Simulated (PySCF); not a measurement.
# Ac(OH)3 at several levels of theory

Computed with PySCF 2.14.0 (density fitting, no spin-orbit coupling) at the geometry relaxed with PBE:

```xyz
7
Ac(OH)3 (singlet)
Ac    0.0000    0.0000   -0.6188
O     2.1289    0.0000    0.0454
H     2.9832    0.0000    0.5020
O    -1.0644    1.8437    0.0454
H    -1.4916    2.5836    0.5020
O    -1.0644   -1.8437    0.0454
H    -1.4916   -2.5836    0.5020
```

| level | basis | state | HOMO (eV) | gap (eV) | charge on Ac1 (e) | population of f-type functions on Ac1 (core shells left out) | dipole about the centre of mass (D) | largest force component (eV/Å) |
| --- | --- | --- | --- | --- | --- | --- | --- | --- |
| PBE | Ac Stuttgart RSC 1997 with ECP60, O def2-SVP, H def2-SVP | singlet | -5.97 | 4.10 | 0.80 | 0.55 | 2.34 | 0.02 |
| BP86 | the same | singlet | -6.05 | 4.32 | 0.81 | 0.55 | 2.35 | 0.07 |
| HF | the same | singlet | -11.51 | 11.56 | 1.55 | 0.36 | 3.14 | 1.94 |
| r2SCAN | the same | singlet | -6.24 | 4.89 | 0.99 | 0.51 | 2.54 | 0.35 |
| PBE | Ac Stuttgart RSC 1997 with ECP60, O def2-TZVP, H def2-TZVP | singlet | -6.07 | 4.15 | 1.28 | 0.47 | 2.52 | 0.23 |
| PBE | Ac cc-pVDZ-X2C, O x2c-SVPall, H x2c-SVPall | singlet | -5.68 | 3.88 | 0.93 | 0.39 | 2.18 | 0.18 |

Charges are Mulliken's, which hang on the basis. The relaxation used the grid (50, 194), these runs (75, 302) or, all-electron (x2c bases, spin-free X2C Hamiltonian), (99, 590).

Q: What does M06-L with Ac Stuttgart RSC 1997 with ECP60, O def2-SVP, H def2-SVP give here?

A: state singlet, HOMO (eV) -5.97, gap (eV) 4.90, charge on Ac1 (e) 1.17, population of f-type functions on Ac1 (core shells left out) 0.49, dipole about the centre of mass (D) 2.61, largest force component (eV/Å) 0.67. Time: 9.3 s on 4 threads of Arm Neoverse V2, with other jobs on the host, from an already converged density.

In the first row's basis the gap widens with exact exchange: 4.1 to 4.9 eV for PBE, BP86, r2SCAN, M06-L (none); 11.6 eV for Hartree–Fock (rising or full at long range).
